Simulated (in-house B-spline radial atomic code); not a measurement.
# How G0W0 and RPA depend on the start: Cn⁶⁺

Configuration [Rn] 5f14 6d5 7s1, highest spin. Computed with a B-spline radial code for spherical atoms: all electrons, scalar-relativistic (spin-free one-electron X2C), finite nucleus, each spin shell either full or empty, empty states to l = 9 with an (l + 1/2)⁻⁴ tail; G0W0 by contour deformation at full frequency.

The configuration is carried over from the isoelectronic series.

Without the two-electron picture change, the correlation of inner shells comes somewhat too large for so heavy an element.

```tsv
start	mean-field 7s up (eV)	G0W0 (eV)	QP weight	RPA correlation (Eh)
Hartree-Fock	-79.88	-81.53	0.982	-9.9584
LDA VWN5	-75.71	?	?	?
PBE	-75.42	?	?	?
PBE0	-76.74	-81.64	0.976	-10.347
r2SCAN	-75.81	-81.72	0.974	-10.39
HSE06	-76.28	-81.65	0.975	-10.355
B3LYP (VWN-RPA)	-76.37	-81.70	0.975	-10.376
SCAN	-75.35	-81.67	0.974	-10.418
TPSS	-75.26	-81.72	0.973	-10.47
BHandHLYP	-77.71	-81.60	0.978	-10.213
CAM-B3LYP	-78.02	-81.68	0.977	-10.332
LC-wPBE	-79.50	-81.64	0.979	-10.357
wB97X	-78.66	-81.53	0.979	-10.317
PBEsol	-75.50	-81.75	0.972	-10.491
BLYP	-75.12	-81.78	0.972	-10.49
r2SCAN0	-77.06	-81.65	0.977	-10.278
LDA exchange-only	-74.74	-81.91	0.972	-10.492
```

(1) What G0W0 level, weight and RPA correlation energy follow from the PBE start?

(2) What G0W0 level, weight and RPA correlation energy follow from the LDA VWN5 start?

(3) How much of the dependence on the start does G0W0 remove?

Results:

(1) G0W0 level -81.73 eV, weight 0.972, RPA correlation -10.489 hartree.

(2) G0W0 level -81.78 eV, weight 0.972, RPA correlation -10.494 hartree.

(3) The mean-field levels span 5.14 eV and the G0W0 levels 0.378 eV.

Cost: 16 timed runs behind this took 36 to 50 s of wall time each (median 45 s), on one thread (processor not recorded).
